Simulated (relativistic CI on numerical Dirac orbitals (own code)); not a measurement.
**One change at a time: Hs90+**

Base calculation: Dirac-Coulomb-Breit CI, orbitals from a KLI potential per configuration, model QED, unscaled Slater integrals.

CI space (outside the closed core [Ne]): 3s²3p⁶, 3s²3p⁵3d, 3s3p⁶3d, 3s²3p⁵4s, 3s²3p⁵4p, 3s²3p⁵4d, 3s²3p⁵4f, 3s3p⁶4s, 3p⁶3d², 3p⁵3d³, 3p⁵3d²4s, 3p⁵3d²4p, 3p⁵3d²4d, 3p⁵3d²4f, 3p⁶3d4s, 3p⁵3d4s², 3p⁵3d4s4p, 3p⁵3d4s4d, 3p⁵3d4s4f. Double excitations out of closed p, d and f shells are left out; levels of such configurations are missing from the list, as are those of other unlisted configurations, and high levels can miss mixing partners.

Variants: (1) valence Slater integrals scaled by 0.9; (2) configuration mixing switched off; (3) Breit term removed. Shifts of the energy above 3s²3p⁶ ¹S0, in eV, for the lowest level and the first level of each name with at least 55 % of one term (blank where a level changes its place among those of its configuration and J or its character, or is not in the variant):

| Level | Base | Δ(1) | Δ(2) | Δ(3) |
| --- | --- | --- | --- | --- |
| 3s²3p⁶ ¹S0 | 0.00 | 0.00 | 0.00 | 0.00 |
| 3s²3p⁵3d ³P°0 | 392.52 | +3.48 | -0.87 | +1.74 |
| 3s²3p⁵3d ³P°1 | 413.09 | +1.42 | -0.87 | +3.67 |
| 3s²3p⁵3d ³F°4 | 850.38 | +1.31 | -0.89 | +14.15 |
| 3s²3p⁵3d ³D°3 | 877.98 | -1.24 | -0.89 | +12.00 |
| 3s²3p⁵3d ¹P°1 | 925.53 | -5.97 | -0.89 | +11.46 |
| 3s²3p⁵3d ³F°2 | 2783.95 | +1.59 | -0.90 | +28.84 |
| 3s3p⁶3d ³D1 | 3192.54 | +1.00 | -0.37 | +9.30 |
| 3s3p⁶3d ³D2 | 3205.30 | -0.36 | -0.37 | +10.80 |
| 3s3p⁶3d ³D3 | 3639.86 | +1.04 | -0.41 | +18.75 |
| 3s3p⁶3d ¹D2 | 3664.89 | -1.39 | -0.34 | +17.35 |
| 3s²3p⁵4s ³P°2 | 5367.60 | +0.24 | -0.79 | +11.17 |
| 3s²3p⁵4s ¹P°1 | 5374.71 | -0.49 | -0.82 | +11.34 |
| 3p⁶3d² ³F2 | 6412.21 | +1.04 | +0.68 | +20.26 |
| 3s²3p⁵4p ¹P1 | 6451.07 | +0.39 | -0.52 | +13.51 |
| 3s²3p⁵4p ³D3 | 6451.14 | +0.33 | -0.87 | +13.77 |
| 3p⁶3d² ³P0 | 6455.55 | -2.86 | +0.51 | +16.29 |
| 3s²3p⁵4p ³P2 | 6461.30 | -0.61 | -0.84 | +13.01 |
| 3s²3p⁵4p ¹S0 | 6497.22 | -4.04 | -1.04 | +11.96 |
| 3s²3p⁵4d ³P°0 | 6633.14 | +1.10 | -0.78 | +13.63 |
| 3s²3p⁵4d ³P°1 | 6640.93 | +0.22 | -0.89 | +14.75 |
| 3s²3p⁵4d ³F°4 | 6819.48 | +0.35 | -0.86 | +18.71 |

At this charge energies of transitions that change n are usually good to better than 1 %, and those within a shell (Δn = 0) to a few per cent.

Ionisation energy from the two ground configurations alone: base 14217.8 eV; Breit term removed 14240.5 eV. The NIST ASD value (theoretical) is 14200 eV.

LS names give the leading component of a level, which can be under half, so a name can repeat, a term be missing and a line seem to break the LS rules.

Cost: 4 timed runs behind this took 1.3 to 2.6 s of wall time each, on one thread of Arm Neoverse N1. The hosts were shared with other jobs, which can slow a run.
